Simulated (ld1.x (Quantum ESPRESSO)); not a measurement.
# Scattering properties, TM potential for tantalum (Ta)

* Element: tantalum
* Generator: ld1.x (Quantum ESPRESSO) 7.5
* Type: norm-conserving Troullier–Martins (Kleinman–Bylander form)
* Functional: PBE
* Relativity: non-relativistic
* Frozen core: [Xe] 4f14
* Valence charge: 5
* Reference configuration: 5d3 6s1 6p1
* Partial waves: 6s (bound): rc 3.10 bohr; 6p (bound): rc 3.50 bohr; 5d (bound): rc 2.60 bohr
* Local potential: the d channel
* Core correction: Bessel-smoothed model core inside 2.15 bohr

The phase is arctan(r·u′/u) with u = r·R(r), unwrapped; energies in Ry, scanned from -2 to 5 Ry. A pole is an energy at which the radial function vanishes at the test radius. The pseudo phase is shifted by a multiple of π to meet the all-electron one at the reference energy, and phase errors are pseudo minus all-electron; the curves can meet again beyond the range given. Levels narrower than the energy grid can be missing from the lists of poles. Where the grid stepped over a known ghost or core level, its pole and its step of π were put in at the level’s energy.

| channel | radius (bohr) | reference energy (Ry) | poles, all-electron | poles, pseudo | unbroken range about the reference energy with phases within 0.05 rad | phase error 1 Ry above the reference energy (rad) |
| --- | --- | --- | --- | --- | --- | --- |
| s | 3.82 | -0.39 | 0.30, 4.31 | 0.29, 3.21 | below 1.2 | -0.008 |
| p | 3.82 | -0.15 | 0.96 | -0.55, 0.99, 4.63 | -0.5 to 2.4 | +0.006 |
| d | 3.82 | -0.43 | -0.32, 2.38 | -0.32, 2.41 | below 4.0 | +0.011 |

Note: ghost states, extra bound levels that the all-electron valence spectrum of the same l lacks: s at -44.9 eV, p at -7.4 eV. A true bound ghost makes a file unfit for plane-wave use.

Phases in the p channel:

```csv
E (Ry),all-electron,pseudo
-2.00,1.365,4.503
-1.52,1.324,4.461
-1.04,1.248,4.381
-0.56,1.039,3.923
-0.08,-0.275,-0.273
0.40,-1.358,-1.350
0.88,-1.552,-1.546
1.36,-1.651,-1.645
1.84,-1.751,-1.749
2.32,-1.956,-1.984
2.80,-3.123,-3.588
3.28,-4.354,-4.456
3.76,-4.556,-4.607
4.24,-4.635,-4.674
4.72,-4.682,-4.720
```

Run time: the calculation behind this needed 1.4 s on one thread (processor not recorded).
